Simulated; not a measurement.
The numbers below are computed, except where a source is named.
Db+, configuration [Rn] 5f14 6d2 7s2 (the NIST ground configuration). Code: a radial shooting solver on a logarithmic mesh with Libxc functionals. Model: Dirac Kohn-Sham, PBE, spin-unpolarised, spherical densities, point nucleus; open shells fill j = l - 1/2 first.

Unscreened Slater integrals over Kohn-Sham orbitals (cm^-1). Large and small components are both included. Empty in this configuration: 6d5/2.

| integral | value |
|---|---|
| F0(6d3/2,6d3/2) | 89765 |
| F2(6d3/2,6d3/2) | 46607 |
| F0(6d3/2,7s1/2) | 75374 |
| G2(6d3/2,7s1/2) | 28387 |
| F0(6d3/2,5f7/2) | 113800 |
| F2(6d3/2,5f7/2) | 33403 |
| G3(6d3/2,5f7/2) | 12252 |
| G5(6d3/2,5f7/2) | 9388.3 |
| F0(6d3/2,5f5/2) | 114180 |
| F2(6d3/2,5f5/2) | 32486 |
| G1(6d3/2,5f5/2) | 14148 |
| G3(6d3/2,5f5/2) | 11333 |
| F0(6d3/2,6d5/2) | 86444 |
| F2(6d3/2,6d5/2) | 44653 |
| G2(6d3/2,6d5/2) | 44478 |
| G4(6d3/2,6d5/2) | 29211 |
| F0(7s1/2,7s1/2) | 67913 |
| F0(7s1/2,5f7/2) | 86353 |
| G3(7s1/2,5f7/2) | 4099.9 |
| F0(7s1/2,5f5/2) | 86542 |
| G3(7s1/2,5f5/2) | 3895.4 |
| F0(7s1/2,6d5/2) | 73630 |
| G2(7s1/2,6d5/2) | 30600 |
| F0(5f7/2,5f7/2) | 217990 |
| F2(5f7/2,5f7/2) | 108960 |
| F4(5f7/2,5f7/2) | 71636 |
| F6(5f7/2,5f7/2) | 52818 |
| F0(5f7/2,5f5/2) | 221080 |
| F2(5f7/2,5f5/2) | 110540 |
| F4(5f7/2,5f5/2) | 72717 |
| G2(5f7/2,5f5/2) | 110300 |
| G4(5f7/2,5f5/2) | 72584 |
| G6(5f7/2,5f5/2) | 53541 |
| F0(5f7/2,6d5/2) | 106780 |
| F2(5f7/2,6d5/2) | 29057 |
| F4(5f7/2,6d5/2) | 14150 |
| G1(5f7/2,6d5/2) | 12251 |
| G3(5f7/2,6d5/2) | 9847.4 |
| G5(5f7/2,6d5/2) | 7602.8 |
| F0(5f5/2,5f5/2) | 224300 |
| F2(5f5/2,5f5/2) | 112300 |
| F4(5f5/2,5f5/2) | 73946 |
| F0(5f5/2,6d5/2) | 107090 |
| F2(5f5/2,6d5/2) | 28204 |
| F4(5f5/2,6d5/2) | 13508 |
| G1(5f5/2,6d5/2) | 11020 |
| G3(5f5/2,6d5/2) | 9072.7 |
| G5(5f5/2,6d5/2) | 7061.1 |
| F0(6d5/2,6d5/2) | 83496 |
| F2(6d5/2,6d5/2) | 43213 |
| F4(6d5/2,6d5/2) | 28334 |

Time and hardware: the run behind this needed 0.24 s of wall time on one thread (processor not recorded).
